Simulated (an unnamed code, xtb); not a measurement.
One start, two levels: [isotetrasilane]+ (intended: bonds 10 H–Si, 3 Si–Si), every atom displaced at random, sigma 0.40 A.

```xyz
14

Si    -2.3106    -0.6425     0.0777
Si     0.0238    -0.1327     0.3381
Si     1.1598     1.8758    -0.9174
Si     1.7459    -0.4693     1.4180
H     -2.6628     0.8997    -0.6700
H     -1.9849    -1.5448    -1.4915
H     -3.4198    -0.9688     1.6515
H      0.0356     1.4345     0.4015
H      0.1236     2.2662    -2.0752
H      0.4755     0.2979    -1.7286
H      2.0898     1.6727    -0.7208
H      2.4644    -0.7004     0.6764
H      0.9241    -1.6669     2.8531
H      1.3355    -2.3214     0.1872
```
Charge +1, spin multiplicity 2.

With GFN2-xTB (xtb) the first stationary point (very flat minimum (lowest mode 5i cm⁻¹; its symmetry is not resolved)) lies 579.6 kcal/mol below the start; it ends as a complex of H6Si3 + H4Si (closest contact Si2···H8 2.3 Å, total charge +1); point group C1.

**Question.** What does PBE0/def2-TZVP, unrestricted as run in the unnamed code give from the same start?

**Answer.** A different structure: the first stationary point (minimum) lies 429.8 kcal/mol below the start; it rearranges (lost Si2–Si3, Si2–H8; formed Si2–H10, Si3–H8); point group Cs.
Bonds (Å): Si1–Si2 2.359, Si1–H5 1.481, Si1–H6 1.482, Si1–H7 1.480, Si2–Si4 2.359, Si2–H10 1.646, Si3–H8 1.474, Si3–H9 1.474, Si3–H10 1.651, Si3–H11 1.478, Si4–H12 1.480, Si4–H13 1.480, Si4–H14 1.481; angles (°): Si2–Si1–H5 106.0, Si2–Si1–H6 107.4, Si2–Si1–H7 104.0, H5–Si1–H6 112.7, H5–Si1–H7 113.0, H6–Si1–H7 112.9, Si1–Si2–Si4 134.3, Si1–Si2–H10 101.1, Si4–Si2–H10 101.1, H8–Si3–H9 117.3, H8–Si3–H10 107.5, H8–Si3–H11 114.9, H9–Si3–H10 107.6, H9–Si3–H11 114.9 (the first ones only). GFN2-xTB: Which piece holds the charge and spin is not read from the run.
GFN2-xTB: Distances between the pieces and their soft modes are only loosely converged.
GFN2-xTB: This xTB method has no spin polarisation; the multiplicity only sets the occupations.
PBE0: Another start of this set ends 4.71 kcal/mol lower at this level (the intended structure, bonds 10 H–Si, 3 Si–Si; C1).
PBE0: <S²> = 0.76. Bonds are judged by distance (1.2 times the sum of covalent radii, 1.32 for bridging hydrogen, 1.5 where pieces are held stiffly; atoms across a flat four-ring of two O, N, S or halogen bridges, and doubly bridged s-block atoms, are not joined).
